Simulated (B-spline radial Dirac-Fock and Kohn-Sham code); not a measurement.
Kohn-Sham estimates against Dirac-Fock for the levels of Pu⁴⁺

System: plutonium as Pu⁴⁺ in the configuration 1s2 2s2 2p6 3s2 3p6 3d10 4s2 4p6 4d10 4f14 5s2 5p6 5d10 5f3 6s2 6p6 7p1 (not the ground configuration).

The density-functional columns are spherical, spin-unpolarised Dirac-Kohn-Sham results without Breit or QED terms: −ε is minus the orbital energy of the initial state and ΔSCF the difference of two total energies. The reference in the last column comes from Dirac-Fock energy differences between relaxed states, corrected for Breit and QED terms. All numbers are from a radial finite-basis atomic code, in eV; a selection of levels is shown. The Kohn-Sham columns are given as differences from the reference. For the 1s level of heavy atoms much of the gap between ΔSCF and the reference is the Breit and QED part, -794.1 eV here; for other levels the error of the functional can be larger.

```
     level  LDA −ε − DF  LDA ΔSCF − DF  Dirac-Fock
    K (1s)         -8.1         +791.8    121841.3
   L1 (2s)       -187.8          -31.8     23174.6
L2 (2p1/2)       -110.5          +94.3     22327.6
L3 (2p3/2)       -156.6           +0.4     18117.4
   M1 (3s)       -120.8          -72.1      6003.2
M2 (3p1/2)        -95.2          -42.2      5620.0
M3 (3p3/2)        -97.3          -52.1      4636.1
M4 (3d3/2)        -72.1          -17.8      4036.1
M5 (3d5/2)        -75.3          -23.5      3841.5
   N1 (4s)        -73.1          -50.4      1628.6
N2 (4p1/2)        -62.1          -39.2      1454.2
N3 (4p3/2)        -60.7          -39.9      1192.5
N4 (4d3/2)        -45.5          -24.5       914.9
N5 (4d5/2)        -45.3          -24.9       867.1
N6 (4f5/2)        -23.7           -2.4       500.0
N7 (4f7/2)        -24.1           -3.0       487.8
   O1 (5s)        -29.2          -16.8       418.2
O2 (5p1/2)        -23.0          -11.0       347.1
O3 (5p3/2)        -23.9          -12.8       283.9
O4 (5d3/2)        -12.0           -1.6       175.9
O5 (5d5/2)        -12.0           -1.9       166.3
 O6,7 (5f)         -5.6           +2.6       56.20
   P1 (6s)         -9.8           -2.4       106.0
P2 (6p1/2)         -5.5           +1.4       81.45
P3 (6p3/2)         -5.1           +1.2       68.74
 Q2,3 (7p)         -1.7           +1.2       28.54
```

Values without a named source are computed, but for edge energies of neutral atoms, which are taken from tables.
